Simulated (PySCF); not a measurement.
Members of one family of related compounds. Method: TDDFT wB97X-D/def2-SVPD, vertical, gas phase, core orbitals frozen in the response in PySCF 2.14.0, density-fitted response routines. Geometries: PBE0-D3(BJ)/def2-SVP; one conformer of each isolated species. Triplets are in the Tamm–Dancoff approximation. 'Strongest' means the level of largest summed f among the lowest 10 singlets; it needn't be the same kind of state in each.

Question: Rank by computed HOMO–LUMO gap, highest first.
A. `c1c[n+]([BH2-]C(=C(F)F)F)ccc1`
B. `CN(C)[BH2-][n+]1ccccc1`
C. `FC(F)(F)C[BH2-][n+]1ccccc1`
D. `FC(F)(F)S[BH2-][n+]1ccccc1`
E. `[BH2-](C1CCC1)[n+]1ccccc1`
F. `N#C[BH2-][n+]1ccccc1`

Answer: C (9.31 eV), F (8.89 eV), E (8.17 eV), D (7.99 eV), A (7.50 eV), B (6.93 eV).

| SMILES | gap (eV) | first f ≥ 0.01 (nm) | HOMO (eV) | strongest (eV) | f (S1) | S1 mainly |
| --- | --- | --- | --- | --- | --- | --- |
| FC(F)(F)C[BH2-][n+]1ccccc1 | 9.31 | 228 | -9.76 | 7.60 | 0.006 | H→L (75%) |
| N#C[BH2-][n+]1ccccc1 | 8.89 | 240 | -9.63 | 7.14 | 0.110 | H→L (92%) |
| [BH2-](C1CCC1)[n+]1ccccc1 | 8.17 | 271 | -8.49 | 4.58 | 0.138 | H→L (95%) |
| FC(F)(F)S[BH2-][n+]1ccccc1 | 7.99 | 230 | -8.67 | 5.40 | 0.001 | H→L (96%) |
| FC(F)=C(F)[BH2-][n+]1ccccc1 | 7.50 | 260 | -8.13 | 6.71 | 0.003 | H→L (98%) |
| CN(C)[BH2-][n+]1ccccc1 | 6.93 | 372 | -7.12 | 3.33 | 0.075 | H→L (98%) |

H and L stand for HOMO and LUMO.

- `FC(F)(F)C[BH2-][n+]1ccccc1`: Löwdin shares by element: HOMO hydrogen 36% or more, boron 34%, carbon 9% or more (atoms not listed hold the other 21%); LUMO carbon 48% or more, nitrogen 21% (atoms not listed hold the other 31%).
- `N#C[BH2-][n+]1ccccc1`: Löwdin shares by element: HOMO boron 23%, nitrogen 21% or more, carbon 16% or more, hydrogen 13% or more (atoms not listed hold the other 27%); LUMO carbon 48% or more, nitrogen 21% or more (atoms not listed hold the other 31%).
- `[BH2-](C1CCC1)[n+]1ccccc1`: Löwdin shares by element: HOMO carbon 44% or more, boron 22% (atoms not listed hold the other 34%); LUMO carbon 47% or more, nitrogen 21% (atoms not listed hold the other 32%).
- `FC(F)(F)S[BH2-][n+]1ccccc1`: Löwdin shares by element: HOMO sulfur 70%, boron 7%, carbon 7% or more (atoms not listed hold the other 16%); LUMO carbon 48% or more, nitrogen 21% (atoms not listed hold the other 30%).
- `FC(F)=C(F)[BH2-][n+]1ccccc1`: Löwdin shares by element: HOMO carbon 54% or more, fluorine 20% or more (atoms not listed hold the other 26%); LUMO carbon 48% or more, nitrogen 21% (atoms not listed hold the other 31%).
- `CN(C)[BH2-][n+]1ccccc1`: Löwdin shares by element: HOMO nitrogen 55% or more, carbon 17% or more, hydrogen 5% or more (atoms not listed hold the other 23%); LUMO carbon 47% or more, nitrogen 21% or more (atoms not listed hold the other 32%).

Timing: 6 timed runs behind this (TDDFT wB97X-D/def2-SVPD; inputs of 16 to 25 atoms) took 1.9 to 11 min of wall time each (median 2.5 min), on one thread of various Arm Neoverse processors. The hosts were shared with other jobs.
